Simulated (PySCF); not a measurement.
**Molecular orbitals of HAt**

r²SCAN at R = 1.708 Å; H cc-pVDZ, At cc-pVDZ-PP with ECP60; scalar-relativistic core potentials (PySCF 2.14). State: ¹Σ⁺ (singlet), closed shell. Only the outer orbitals are listed, counted within each symmetry, core potentials removing the inner ones.

```
orbital  occ.  ε (eV)  on H (%)           main shells (%)
     4σ     2  -20.01         5                   95 At s
     5σ     2  -10.30        42           54 At p, 41 H s
     3π     2   -6.61         0                  100 At p
     3π     2   -6.61         0                  100 At p
     6σ     0   -1.60        53           53 H s, 43 At p
     7σ     0    7.26        27  44 At s, 26 H s, 25 At d
     8σ     0    8.89        11   57 At p, 31 At s, 9 H s
```

**Question.** Which are the highest filled and the lowest empty level, where do they sit, and how wide is the gap?

**Answer.** Highest filled 3π at -6.61 eV (in %: 100 At p); lowest empty 6σ at -1.60 eV (in %: 53 H s, 43 At p); the gap at r²SCAN is 5.01 eV.

The bond order (Mayer) is 1.00. The ⟨S²⟩ is 0.000, the charge on H (Mulliken, basis-dependent) is 0.05 and the charge on H (Löwdin, basis-dependent) is 0.03. The dipole moment (positive dipole means H(−)At(+)) is -0.22 D.

These are scalar-relativistic numbers at best; spin–orbit coupling would shift them, the dissociation energy most.
